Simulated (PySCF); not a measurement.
# Whose spectrum? (heteroacene and heterole-fused PAH)

All values: TDDFT PBE0/def2-SVP, gas phase, PySCF SCF with an in-house response code, fitting set def2-universal-JFIT up to Ne and JKFIT beyond, grid level 1 (kernel 0), vertical, one conformer each, geometries GFN2-xTB; core orbitals frozen in the response, virtual orbitals above 1.5 Eh left out. The lowest 6 singlets were sought, and the brightest is taken among them. The runs took 0.6 to 5 CPU minutes each on shared server CPUs.

Some members have dark charge-transfer states, which this functional places too low. Spin-orbit coupling is left out, which matters for the heavier atoms here.

One system has its HOMO at -5.67 eV, its LUMO at -1.76 eV and these singlet states:

```json
{"state": "S1", "eV": "3.58", "f": "0.272"}
{"state": "S2", "eV": "4.03", "f": "0.018"}
{"state": "S3", "eV": "4.39", "f": "0.041"}
{"state": "S4", "eV": "4.77", "f": "0.003"}
{"state": "S5", "eV": "4.91", "f": "0.215"}
{"state": "S6", "eV": "5.22", "f": "0.049"}
```

Question: Which is it?
A. Cn1cc2ccc3cccc4ccc1c2c34 (C15H11N)
B. c1cc2ccc3csc4ccc(c1)c2c34 (C14H8S)
C. c1cc2ccc3cncc4ccc(c1)c2c34 (C15H9N)
D. Cc1cc(C)c(B2C=c3ccc4cccc5ccc2c3c54)c(C)c1 (C23H19B)
E. c1cc2ccc3c[te]c4ccc(c1)c2c34 (C14H8Te)

Answer: B.

Question: How do the candidates compare?

Answer: 
```
                                   system  HOMO / eV  LUMO / eV  S1 / eV  f(S1)  brightest state sought / eV
Cc1cc(C)c(B2C=c3ccc4cccc5ccc2c3c54)c(C)c1      -5.48      -3.03     1.58  0.039                         4.13
                 Cn1cc2ccc3cccc4ccc1c2c34      -5.19      -1.18     3.66  0.287                         3.66
             c1cc2ccc3c[te]c4ccc(c1)c2c34      -5.52      -1.85     3.31  0.266                         3.31
               c1cc2ccc3cncc4ccc(c1)c2c34      -6.06      -1.89     3.85  0.296                         3.85
                c1cc2ccc3csc4ccc(c1)c2c34      -5.67      -1.76     3.58  0.272                         3.58
```

Hardware used for the timed run behind this: one thread of Arm Neoverse V1. The host was shared with other jobs.
